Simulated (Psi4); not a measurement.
Input for Psi4:
```
memory 2 GB

molecule {
0 2
C     0.03643608    1.13523166    0.30091216
C     0.06332066   -1.14075396    0.27440395
C     0.78434756    0.01305905   -0.32576129
C    -0.65722656   -0.00261496   -0.44203833
H    -0.05911017    1.19718400    1.38170604
H     0.07077611    2.09485536   -0.19578110
H    -0.03043843   -1.23009773    1.35343571
H     0.12017894   -2.08747192   -0.24449230
H    -1.46267287   -0.00400040   -1.13996730
}

set {
  basis 6-31g
  reference uhf
}

energy('scf')
print_variables()
```

Task: What does this run give for the <S^2>, nuclear repulsion energy, total energy, dipole moment, number of basis functions?

Result: 
```yaml
"<S^2>": 0.761
nuclear_repulsion_energy: 108.5272 Eh
total_energy: -154.1321 Eh
dipole_moment: 0.74 D
number_of_basis_functions: 46
```

These values belong to the state on which the SCF converged, which isn't shown to be the lowest.
